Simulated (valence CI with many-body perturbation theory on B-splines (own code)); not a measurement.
**Lr53+: magnetic and hyperfine properties of the levels**

Computed by valence CI with perturbative core correlation (CI+MBPT): four valence electrons over a frozen Dirac-Fock core [Kr] 4d10, radial functions for each j: 7 s, 7 p, 7 d, 7 f, 4 g, 2 h, with the one-electron correlation potential Σ1, the two-electron term Σ2, the three-electron term Σ3, Breit, model QED; selected CI, second order for the rest, scaled by the run's own slope (own B-spline code, finite nucleus).

The last digits are not significant, and no measured levels were compared; by estimate large intervals hold to a few tenths of a per cent, small ones and those within an open d or f shell to about a per cent. The list stops below the first excitations out of the core.

A/g_I is the dipole constant over the nuclear g factor μ/I (μ in nuclear magnetons, uniformly magnetised nucleus), B/Q the quadrupole constant per barn. Both hold the static response of the core; the bare values leave it out. Large factors of s and p1/2 electrons are usually good to 5 to 10 %; those of open d and f shells near neutrality can be off by tens of per cent, and small factors of p3/2, d and f electrons come from cancelling terms and can be off by a factor of two or in sign, in half-filled shells by more. B is blank for J = 1/2, where it vanishes, and for nearly pure S terms. Energies count from the lowest level. Levels with J = 0 are left out.

Levels are named by their leading jj configuration (3d3/2^4 stands for four electrons in 3d with j = 3/2), which in mixed levels can hold well under half, so a name can repeat and another be missing. Letters in brackets count levels of one name in rising energy.

```csv
Level,E (eV),g,A/g_I (MHz),A/g_I bare,B/Q (MHz/b),B/Q bare
(4f5/2^4) J=4,0.000,0.780,21000,20400,-16100,-14700
(4f5/2^4) J=2,6.515,0.852,20100,20000,13700,12500
(4f5/2^3 4f7/2) J=5 [a],23.212,0.943,16000,16100,-11300,-10400
(4f5/2^3 4f7/2) J=4 [a],26.987,0.946,16800,17000,-15100,-13600
(4f5/2^3 4f7/2) J=1 [a],28.560,0.265,39400,37000,3150,2830
(4f5/2^3 4f7/2) J=6 [a],29.080,0.963,15800,16100,-365,-436
(4f5/2^3 4f7/2) J=7,30.064,0.979,15600,15900,11100,9830
(4f5/2^3 4f7/2) J=3 [a],30.363,0.946,16900,17100,-14200,-12800
(4f5/2^3 4f7/2) J=8,30.713,0.991,15300,15700,22800,20300
(4f5/2^3 4f7/2) J=2 [a],30.815,0.778,21800,21300,-6730,-5980
(4f5/2^3 4f7/2) J=3 [b],31.681,1.065,12300,12900,16500,15000
(4f5/2^3 4f7/2) J=2 [b],33.243,1.292,5970,7640,-6460,-6120
(4f5/2^3 4f7/2) J=5 [b],35.754,1.044,13400,14000,3160,2500
(4f5/2^3 4f7/2) J=4 [b],39.668,1.107,11400,12200,21900,19600
(4f5/2^3 4f7/2) J=1 [b],42.648,1.492,-3160,-1080,5770,5170
(4f5/2^3 4f7/2) J=4 [c],45.443,1.079,12400,13200,4940,4340
(4f5/2^3 4f7/2) J=6 [b],45.962,1.044,13700,14300,23000,20500
(4f5/2^3 4f7/2) J=5 [c],48.985,1.103,12200,13200,35300,31900
(4f5/2^3 4f7/2) J=3 [c],49.294,1.136,10200,11200,3010,2570
(4f5/2^3 4f7/2) J=2 [c],49.315,1.246,6010,7300,16100,14600
(4f5/2^2 4f7/2^2) J=6 [a],50.094,1.012,13600,13900,-5720,-5250
(4f5/2^2 4f7/2^2) J=7 [a],53.321,1.044,13100,13600,2210,1830
(4f5/2^2 4f7/2^2) J=8 [a],54.788,1.056,13000,13600,11500,10100
(4f5/2^2 4f7/2^2) J=4 [a],55.631,0.995,15100,15500,-14700,-13100
(4f5/2^2 4f7/2^2) J=5 [a],56.027,1.072,11700,12300,-4980,-4690
(4f5/2^2 4f7/2^2) J=2 [a],56.690,0.976,15300,15600,2870,2480
(4f5/2^2 4f7/2^2) J=3 [a],57.123,0.957,15800,16000,-11200,-10200
(4f5/2^2 4f7/2^2) J=1 [a],58.390,1.006,14900,15400,-1930,-1810
(4f5/2^2 4f7/2^2) J=2 [b],58.800,1.311,3640,5140,1400,1250
(4f5/2^2 4f7/2^2) J=9,59.031,1.030,13600,14100,33300,30000
(4f5/2^2 4f7/2^2) J=8 [b],59.609,1.008,14200,14700,17600,16000
(4f5/2^2 4f7/2^2) J=4 [b],60.072,1.197,7500,8570,3310,2690
(4f5/2^2 4f7/2^2) J=5 [b],61.162,1.033,14100,14700,-4830,-4370
(4f5/2^2 4f7/2^2) J=6 [b],61.325,1.028,13700,14200,339,273
(4f5/2^2 4f7/2^2) J=2 [c],61.415,0.724,24600,24000,1370,1440
(4f5/2^2 4f7/2^2) J=4 [c],62.377,1.064,11100,11600,15800,14400
(4f5/2^2 4f7/2^2) J=3 [b],62.664,1.138,9200,10000,9530,8630
(4f5/2^2 4f7/2^2) J=7 [b],62.710,1.035,13900,14400,10400,9410
```

The calculation behind this took 2.4 min (wall time) on one thread of Intel Xeon at 2.3 GHz. The host was shared with other jobs.
